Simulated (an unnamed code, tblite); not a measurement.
Species of one formula, SiGe$_{2}$H$_{8}$ (singlet), each relaxed with PBE0-D4/def2-SVP in the unnamed code.

The xTB rows come from tblite. Correlated methods freeze 23 core orbitals; core or outer-core shells of Ge are correlated, in sets that lack core-valence functions.

Other spin states weren't relaxed.

A:

```csv
atom,x (Å),y (Å),z (Å)
Ge1,0.629,-1.336,-1.362
Ge2,-0.656,0.542,-0.526
Si3,-0.145,0.942,1.766
H4,0.217,-2.624,-0.623
H5,2.131,-1.094,-1.120
H6,0.398,-1.537,-2.871
H7,-0.329,1.799,-1.359
H8,-2.162,0.249,-0.687
H9,-0.927,2.099,2.300
H10,1.314,1.236,1.908
H11,-0.469,-0.275,2.574
```

B:

```xyz
11

Ge   -0.6857    0.9033   -1.6466
Ge    0.9340   -0.2412    1.7513
Si   -0.3415   -0.9163   -0.1454
H    -1.2215    2.1296   -0.8836
H    -1.6989    0.5318   -2.7459
H     0.6443    1.2936   -2.3185
H     0.1605    0.8224    2.5534
H     2.2756    0.3695    1.3039
H     1.2260   -1.4365    2.6781
H     0.3736   -2.0182   -0.8622
H    -1.6663   -1.4380    0.3154
```

Question: Estimate which lies lowest at each level, and how far above it the others are (kJ/mol).

Answer: 
| level | A | B |
| --- | --- | --- |
| GFN1-xTB | 0.0 | 67.8 |
| GFN2-xTB | 0.0 | 30.5 |
| HF/STO-3G | 0.0 | 13.5 |
| HF/def2-SVP | 0.0 | 14.5 |
| HF/def2-TZVP | 0.0 | 16.9 |
| PBE-D4/def2-SVP | 0.0 | 10.0 |
| PBE-D4/def2-TZVP | 0.0 | 11.4 |
| revPBE-D4/def2-TZVP | 0.0 | 11.1 |
| r2SCAN-D4/def2-TZVP | 0.0 | 12.6 |
| B97M-V/def2-TZVP | 0.0 | 5.1 |
| r2SCANh-D4/def2-TZVP | 0.0 | 13.0 |
| PBE0-D4/def2-SVP | 0.0 | 10.3 |
| PBE0-D4/def2-TZVP | 0.0 | 12.0 |
| MP2/def2-SVP | 0.0 | 14.6 |
| MP2/def2-TZVP | 0.0 | 19.1 |
| CCSD/def2-SVP | 0.0 | 13.3 |
| CCSD(T)/def2-SVP | 0.0 | 13.0 |
Point groups (tolerance 0.1 Å): A not assigned, B not assigned.

Run times (inputs of 11 atoms), wall time, on Arm Neoverse V1. For example: PBE0-D4/def2-SVP single point in the unnamed code (2 runs), 3.5 s each on 2 threads; r2SCAN-D4/def2-TZVP single point in the unnamed code (2 runs), 7 s each on 2 threads; CCSD(T)/def2-SVP single point in the unnamed code (2 runs), 21 s each on 2 threads. The hosts were shared with other jobs. The unnamed code was a development build.
